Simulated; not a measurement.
Computed with an electronic-structure code on PBE0-D4/def2-TZVP structures; ΔE is electronic, products minus reactants. CCSD(T)/CBS adds triple-zeta CCSD(T) − MP2 to the extrapolated MP2 energy (def2 sets, frozen cores). DFT in def2-TZVPP. def2 core potentials past Kr. For In, Se outer-core shells are correlated without core-valence functions, which leaves a few kJ/mol of doubt a bond. Scalar relativity is left out up to krypton. One conformer a species, not always the lowest.

Reaction (redistribution): `CB[Se]C` + `C[N](C)[InH][F]` → `C[Se]B(C)F` + `C[N](C)[InH2]`

```json
{"level": "B97M-V", "ΔE (kJ/mol)": "-68.7"}
{"level": "ωB97X-V", "ΔE (kJ/mol)": "-57.0"}
{"level": "ωB97M-V", "ΔE (kJ/mol)": "-62.4"}
{"level": "r2SCAN", "ΔE (kJ/mol)": "-58.6"}
{"level": "r2SCANh", "ΔE (kJ/mol)": "-60.4"}
{"level": "CAM-B3LYP", "ΔE (kJ/mol)": "-59.6"}
{"level": "MP2/def2-SVP", "ΔE (kJ/mol)": "-67.8"}
{"level": "SCS-MP2/def2-TZVPP", "ΔE (kJ/mol)": "-56.1"}
```

**Question.** What does CCSD(T)/CBS give? (An estimate is asked.)

**Answer.** The program gave: -51.0 kJ/mol. The listed levels differ from it by -17.7, -6.0, -11.4, -7.6, -9.4, -8.6, -16.8, -5.1 kJ/mol.

**Question.** What do rigid-rotor, harmonic-oscillator terms from PBE0-D4/def2-TZVP frequencies (298.15 K, 1 bar) make of the CCSD(T)/CBS value? (An estimate is asked.)

**Answer.** The program gave: ΔZPE = -4.1 kJ/mol, ΔH = -55.6 kJ/mol, ΔS = -7 J/(mol·K), ΔG = -53.5 kJ/mol. Modes under 50 cm⁻¹ make the entropy rough.

Largest T1 diagnostic among the species: 0.017.

From BLYP to BHLYP (50 % exact exchange), in def2-TZVPP and without D4, ΔE moves by −9.4 kJ/mol. At CCSD(T), def2-SVP lies −22.0 kJ/mol from the extrapolated value and def2-TZVPP −10.8 kJ/mol. Leaving LDA and LC-ωPBE aside and taking each functional with its dispersion term where it has one, the values, not all of them listed here, spread over 13.8 kJ/mol, from B97M-V to BLYP-D4. LDA lies −19.9 kJ/mol from PBE without D4.

CCSD(T)/CBS has its own doubt, a few kJ/mol and more with outer-core shells, so smaller differences from it don't rank the levels.

Wall-clock times of runs on species here (11 to 12 atoms): BLYP-D4/def2-TZVPP single point (4 runs), 1.5 to 3.9 s each; PBE0-D4/def2-TZVPP single point (4 runs), 2 to 6 s each; wB97X-V/def2-TZVPP single point (4 runs), 4.6 to 15 s each; B97M-V/def2-TZVPP single point (4 runs), 4.5 to 18 s each; PBE0-D4/def2-TZVP relaxation (4 runs), 21 to 50 s each; CCSD(T)/def2-TZVPP single point (4 runs), 87 s to 8.1 min each. They ran on 4 threads of Intel Xeon Platinum 8375C or Intel Xeon Platinum 8488C (where recorded). Some hosts were shared with other jobs. The program was a development build.
